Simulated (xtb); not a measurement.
Someone meant to run GFN2-xTB (xtb) on C₃H₇O (SMILES CC(C)=[OH+]), charge +1, singlet, at a GFN2-xTB geometry.

Here is a job for xtb.
```
$ xtb mol.xyz --gfn 2 --json

# file mol.xyz
11

C      1.26954243    -0.51583496     0.42347639
C      0.00914533     0.05602927    -0.04131588
C     -1.26760724    -0.54379591     0.33688306
O      0.08605670     1.08994692    -0.77297584
H      1.18030343    -0.95387353     1.41596058
H      1.54213088    -1.33867750    -0.24775418
H      2.07947599     0.21060167     0.37675653
H     -2.08929776    -0.25830725    -0.31950050
H     -1.52117278    -0.20226655     1.34780334
H     -1.19873495    -1.62886268     0.40901627
H     -0.74764167     1.47342013    -1.11273667

# file .CHRG
2
```

The log (banner, timings and long lists left out):

```
   ID    Z sym.   atoms
    1    6 C      1-3
    2    8 O      4
    3    1 H      5-11

           -------------------------------------------------
          |                Calculation Setup                |
           -------------------------------------------------

           -------------------------------------------------
          |                 G F N 2 - x T B                 |
           -------------------------------------------------

          ...................................................
          :                      SETUP                      :
          :.................................................:
          :  # basis functions                  23          :
          :  # atomic orbitals                  23          :
          :  # shells                           15          :
          :  # electrons                        23          :
          :  max. iterations                   250          :
          :  Hamiltonian                  GFN2-xTB          :
          :  restarted?                      false          :
          :  GBSA solvation                  false          :
          :  PC potential                    false          :
          :  electronic temp.          300.0000000     K    :
          :  accuracy                    1.0000000          :
          :  -> integral cutoff          0.2500000E+02      :
          :  -> integral neglect         0.1000000E-07      :
          :  -> SCF convergence          0.1000000E-05 Eh   :
          :  -> wf. convergence          0.1000000E-03 e    :
          :  Broyden damping             0.4000000          :
          :  net charge                          2          :
          :  unpaired electrons                  0          :
          ...................................................

 iter      E             dE          RMSdq      gap      omega  full diag
   1    -12.8537987 -0.128538E+02  0.406E+00    5.57       0.0  T
   2    -12.8906147 -0.368160E-01  0.385E+00    3.43       1.0  T
   3    -12.9237939 -0.331792E-01  0.300E+00    4.27       1.0  T
   4    -12.9476916 -0.238977E-01  0.244E+00    4.40       1.0  T
   5    -12.9864900 -0.387984E-01  0.799E-01    4.78       1.0  T
   6    -12.9892867 -0.279669E-02  0.397E-01    4.82       1.0  T
   7    -12.9892264  0.602883E-04  0.253E-01    4.77       1.0  T
   8    -12.9895787 -0.352348E-03  0.117E-01    4.77       1.0  T
   9    -12.9896826 -0.103903E-03  0.450E-02    4.76       1.0  T
[...]
         :: total energy             -12.809916144274 Eh    ::
[...]
     7   1 H        0.925     0.351     0.577     1.188
     8   1 H        0.925     0.290     0.740     1.345
     9   1 H        0.924     0.263     0.828     1.423
    10   1 H        0.925     0.257     0.850     1.441
    11   1 H        0.803     0.430     0.433     1.033

 Mol. C6AA /au·bohr⁶  :        587.707414
 Mol. C8AA /au·bohr⁸  :      13368.725433
 Mol. α(0) /au        :         36.172281

Wiberg/Mayer (AO) data.
largest (>0.10) Wiberg bond orders for each atom

 ---------------------------------------------------------------------------
     #   Z sym  total        # sym  WBO       # sym  WBO       # sym  WBO
 ---------------------------------------------------------------------------
     1   6 C    3.734 --     2 C    1.118     5 H    0.837     6 H    0.815
                             7 H    0.686     3 C    0.134
     2   6 C    3.894 --     4 O    1.542     1 C    1.118     3 C    1.094
     3   6 C    3.776 --     2 C    1.094    10 H    0.832     9 H    0.817
                             8 H    0.758     1 C    0.134
     4   8 O    2.543 --     2 C    1.542    11 H    0.784
     5   1 H    0.913 --     1 C    0.837
     6   1 H    0.901 --     1 C    0.815
     7   1 H    0.822 --     1 C    0.686
     8   1 H    0.878 --     3 C    0.758
     9   1 H    0.908 --     3 C    0.817
    10   1 H    0.917 --     3 C    0.832
    11   1 H    0.814 --     4 O    0.784
 ---------------------------------------------------------------------------

Topologies differ in total number of bonds
Writing topology from bond orders to xtbtopo.mol

molecular dipole:
                 x           y           z       tot (Debye)
 q only:       -0.303      -0.816       0.583
   full:       -0.497      -0.764       0.530       2.679
molecular quadrupole (traceless):
                xx          xy          yy          xz          yz          zz
 q only:        9.676      -2.508      -3.229       2.663      -5.358      -6.446
  q+dip:       10.157      -3.326      -3.621       3.093      -5.000      -6.536
   full:        9.849      -3.306      -3.555       3.057      -4.675      -6.294

           -------------------------------------------------
          | TOTAL ENERGY              -12.809916144274 Eh   |
          | GRADIENT NORM               0.084535294714 Eh/α |
          | HOMO-LUMO GAP               4.768877834130 eV   |
           -------------------------------------------------

normal termination of xtb
```

Problem. What went wrong, and how is it mended?

Solution. A .CHRG file left from another job sets the charge, as no --chrg was typed. The run ends without an error, but with the wrong result: -12.80992 Eh against -13.59763 Eh for the correct input (494.3 kcal/mol). Signs: gap 4.77 eV in place of 4.27 eV; gradient norm 0.085 Eh/bohr in place of 0.000 Eh/bohr. Mend: delete the file or type --chrg.
```diff
-$ xtb mol.xyz --gfn 2 --json
+$ xtb mol.xyz --gfn 2 --chrg 1 --uhf 0 --json
-# file .CHRG
-2
-
```
